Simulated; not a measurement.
Species: the uranium ion U88+. Configuration: [He] 2s2. Calculated with a radial shooting solver on a logarithmic mesh with Libxc functionals: scalar-relativistic Kohn-Sham, PBE, spin-unpolarised, spherical densities, point nucleus.

Normalised radial functions P(r) = r R(r), r in bohr:

| r | 1s | 2s |
|---|---|---|
| 0.0006021 | 2.1809 | 0.8785 |
| 0.0006575 | 2.3160 | 0.9319 |
| 0.0007237 | 2.4716 | 0.9931 |
| 0.0007903 | 2.6220 | 1.0521 |
| 0.0008699 | 2.7947 | 1.1195 |
| 0.0009576 | 2.9766 | 1.1901 |
| 0.001046 | 3.1515 | 1.2576 |
| 0.001151 | 3.3512 | 1.3342 |
| 0.001257 | 3.5423 | 1.4069 |
| 0.001384 | 3.7594 | 1.4888 |
| 0.001523 | 3.9852 | 1.5730 |
| 0.001663 | 4.1993 | 1.6518 |
| 0.001831 | 4.4400 | 1.7392 |
| 0.001999 | 4.6664 | 1.8199 |
| 0.0022 | 4.9186 | 1.9080 |
| 0.002422 | 5.1749 | 1.9951 |
| 0.002645 | 5.4117 | 2.0731 |
| 0.002911 | 5.6704 | 2.1549 |
| 0.003179 | 5.9056 | 2.2254 |
| 0.0035 | 6.1574 | 2.2957 |
| 0.003852 | 6.4011 | 2.3572 |
| 0.004207 | 6.6140 | 2.4037 |
| 0.00463 | 6.8312 | 2.4410 |
| 0.005056 | 7.0124 | 2.4604 |
| 0.005566 | 7.1861 | 2.4625 |
| 0.006127 | 7.3297 | 2.4411 |
| 0.00669 | 7.4302 | 2.3977 |
| 0.007364 | 7.5006 | 2.3208 |
| 0.008042 | 7.5248 | 2.2199 |
| 0.008852 | 7.5023 | 2.0730 |
| 0.009744 | 7.4244 | 1.8844 |
| 0.01064 | 7.3011 | 1.6721 |
| 0.01171 | 7.1075 | 1.3954 |
| 0.01289 | 6.8512 | 1.0703 |
| 0.01408 | 6.5617 | 0.7299 |
| 0.0155 | 6.1892 | 0.3138 |
| 0.01692 | 5.7997 | -0.1053 |
| 0.01863 | 5.3294 | -0.5979 |
| 0.0205 | 4.8213 | -1.1186 |
| 0.02239 | 4.3323 | -1.6107 |
| 0.02465 | 3.7862 | -2.1500 |
| 0.02691 | 3.2862 | -2.6323 |
| 0.02963 | 2.7553 | -3.1271 |
| 0.03261 | 2.2535 | -3.5693 |
| 0.03561 | 1.8299 | -3.9104 |
| 0.0392 | 1.4168 | -4.1940 |
| 0.0428 | 1.0888 | -4.3588 |
| 0.04712 | 0.7892 | -4.4233 |
| 0.05186 | 0.5499 | -4.3619 |
| 0.05664 | 0.3801 | -4.1966 |
| 0.06234 | 0.2427 | -3.9073 |
| 0.06808 | 0.1537 | -3.5578 |
| 0.07494 | 0.0884 | -3.1087 |
| 0.08249 | 0.0477 | -2.6189 |
| 0.09007 | 0.0255 | -2.1620 |
| 0.09915 | 0.0120 | -1.6840 |
| 0.1083 | 0.0056 | -1.2862 |
| 0.1192 | 0.0022 | -0.9138 |
| 0.1312 | 0.0008 | -0.6147 |
| 0.1433 | 0.0003 | -0.4056 |
| 0.1577 | 0.0001 | -0.2422 |
| 0.1722 | 0.0000 | -0.1418 |
| 0.1895 | 0.0000 | -0.0734 |

1s: eigenvalue -128416 eV, 0 radial nodes, <r> = 0.0136 bohr, 90 % of the charge inside 0.0252 bohr. 2s: eigenvalue -32346 eV, 1 radial node at r = 0.0166 bohr, <r> = 0.0553 bohr, 90 % of the charge inside 0.0860 bohr.

Time and hardware: the calculation behind this needed 0.03 s of wall time on one thread (processor not recorded).
